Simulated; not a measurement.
Program: an electronic-structure code.

The input (input.yaml):

```yaml
crystal:
  lattice:
    - [8.1, 0.0, 0.0]
    - [0.0, 8.1, 0.0]
    - [0.0, 0.0, 8.1]
  atoms:
    - { symbol: Al, position: [0.49896896, -0.00125441, -0.00143363] }
    - { symbol: Al, position: [0.75002086, 0.24999613, -0.05100806] }
    - { symbol: Al, position: [0.75004115, -0.0505039, 0.24996494] }
    - { symbol: Al, position: [0.00139669, -0.00111545, -0.00128281] }
    - { symbol: Al, position: [0.25037854, 0.25002052, -0.01169021] }
    - { symbol: Al, position: [0.49898939, 0.50128863, -0.00141386] }
    - { symbol: Al, position: [0.7502704, 0.75005141, -0.01169516] }
    - { symbol: Al, position: [0.25038806, -0.01159344, 0.24983176] }
    - { symbol: Al, position: [0.45012469, 0.24999416, 0.24994762] }
    - { symbol: Al, position: [0.75004276, 0.55072568, 0.24996511] }
    - { symbol: Al, position: [0.49892501, -0.0013126, 0.50118688] }
    - { symbol: Al, position: [0.75007, 0.249996, 0.55021948] }
    - { symbol: Al, position: [0.75028451, -0.01158994, 0.74978542] }
    - { symbol: Al, position: [0.00137782, 0.50115262, -0.0012632] }
    - { symbol: Al, position: [0.25015749, 0.75000921, -0.00340582] }
    - { symbol: Al, position: [0.05135679, 0.24999621, 0.24999741] }
    - { symbol: Al, position: [0.25038874, 0.51161914, 0.24983265] }
    - { symbol: Al, position: [0.48853965, 0.7500499, 0.24981842] }
    - { symbol: Al, position: [0.00148604, -0.00119189, 0.50108288] }
    - { symbol: Al, position: [0.25040311, 0.25002221, 0.51152678] }
    - { symbol: Al, position: [0.49894519, 0.50134668, 0.50116785] }
    - { symbol: Al, position: [0.75030308, 0.75005143, 0.5115182] }
    - { symbol: Al, position: [0.25016884, -0.00326378, 0.74989942] }
    - { symbol: Al, position: [0.48854443, 0.25002145, 0.74977981] }
    - { symbol: Al, position: [0.75028465, 0.51161762, 0.74978565] }
    - { symbol: Al, position: [0.01175327, 0.75005099, 0.24985004] }
    - { symbol: Al, position: [0.00146706, 0.50122856, 0.50106367] }
    - { symbol: Al, position: [0.25017785, 0.75000917, 0.503139] }
    - { symbol: Al, position: [0.01175653, 0.25002038, 0.74980467] }
    - { symbol: Al, position: [0.25016823, 0.50328638, 0.74990038] }
    - { symbol: Al, position: [0.49695238, 0.75000894, 0.74988814] }
    - { symbol: Al, position: [0.00349021, 0.75000985, 0.74990993] }
    - { symbol: Si, position: [0.7509404, 0.25014326, 0.24950017] }
basis:
  ecutwfc: 420.0
kpoints:
  mp_grid: { grid: [2, 2, 2] }
hamiltonian:
  xc: pbe
  dispersion: d3bj
  pseudopotentials: { kind: paw, paw: { folder: soft_1 } }
scf:
  occupations: { method: gaussian, width: 0.05 }
  lower_state_search: "off"
  max_iter: 60
neb:
  images: 0
  f_tol: 0.05
  max_iterations: 8
  order_check: false
  spring: 0.1
  optimiser: fire
  final_atoms:
    - { symbol: Al, position: [0.49681722, -4.474e-05, 0.00012391] }
    - { symbol: Al, position: [0.75007229, 0.23838577, 0.0002479] }
    - { symbol: Al, position: [0.75007145, -0.00010551, 0.23855813] }
    - { symbol: Al, position: [0.0033009, -4.542e-05, 0.00012462] }
    - { symbol: Al, position: [0.25004906, 0.24670276, 0.00012459] }
    - { symbol: Al, position: [0.48847911, 0.49993287, 0.00024658] }
    - { symbol: Al, position: [0.75007152, 0.76152424, 0.00024659] }
    - { symbol: Al, position: [0.25004782, -4.413e-05, 0.24690528] }
    - { symbol: Al, position: [0.4988358, 0.24870332, 0.24892766] }
    - { symbol: Al, position: [0.75001507, 0.49998752, 0.19983012] }
    - { symbol: Al, position: [0.4884847, -0.00010578, 0.50016954] }
    - { symbol: Al, position: [0.75001716, 0.19917115, 0.50006069] }
    - { symbol: Al, position: [0.75007265, -0.00010702, 0.76168255] }
    - { symbol: Al, position: [0.01161775, 0.49993215, 0.000248] }
    - { symbol: Al, position: [0.25004845, 0.75318724, 0.00012394] }
    - { symbol: Al, position: [0.00126941, 0.24873464, 0.24895997] }
    - { symbol: Al, position: [0.25011109, 0.49993293, 0.23855792] }
    - { symbol: Al, position: [0.498804, 0.75119996, 0.24889561] }
    - { symbol: Al, position: [0.01161161, -0.00010635, 0.50017153] }
    - { symbol: Al, position: [0.25011195, 0.23839163, 0.50017151] }
    - { symbol: Al, position: [0.44959965, 0.49998708, 0.5000582] }
    - { symbol: Al, position: [0.75001545, 0.80040906, 0.50005814] }
    - { symbol: Al, position: [0.2500495, -4.586e-05, 0.75338565] }
    - { symbol: Al, position: [0.49889742, 0.24876266, 0.75133313] }
    - { symbol: Al, position: [0.75001846, 0.49998404, 0.80108634] }
    - { symbol: Al, position: [0.00130001, 0.75116739, 0.24892851] }
    - { symbol: Al, position: [0.05083839, 0.49998532, 0.50006077] }
    - { symbol: Al, position: [0.25011139, 0.76151889, 0.50016953] }
    - { symbol: Al, position: [0.00121035, 0.2487938, 0.75130268] }
    - { symbol: Al, position: [0.25011269, 0.49993183, 0.76168286] }
    - { symbol: Al, position: [0.49886613, 0.75113789, 0.75136322] }
    - { symbol: Al, position: [0.0012406, 0.75110566, 0.75133236] }
    - { symbol: Si, position: [0.75027502, 0.49973603, 0.50056906] }
```

Command:

```bash
$ dft run input.yaml --threads 2 --pin off --max-ram 5120MiB --backend cpu --events-out ev --progress --plain --runs-dir out
```

Problem. What does the program answer?

Solution. The input was rejected before any iteration.

```
Error: invalid value for `neb.images`: must be ≥ 1; got 0
```

Time and hardware: the PBE-D3(BJ) path search behind this (33 atoms in its input) lasted 0.03 s of wall time on 2 threads of Intel Xeon Platinum 8375C (Ice Lake). The host was shared, so the time is rough. The program was a development build.
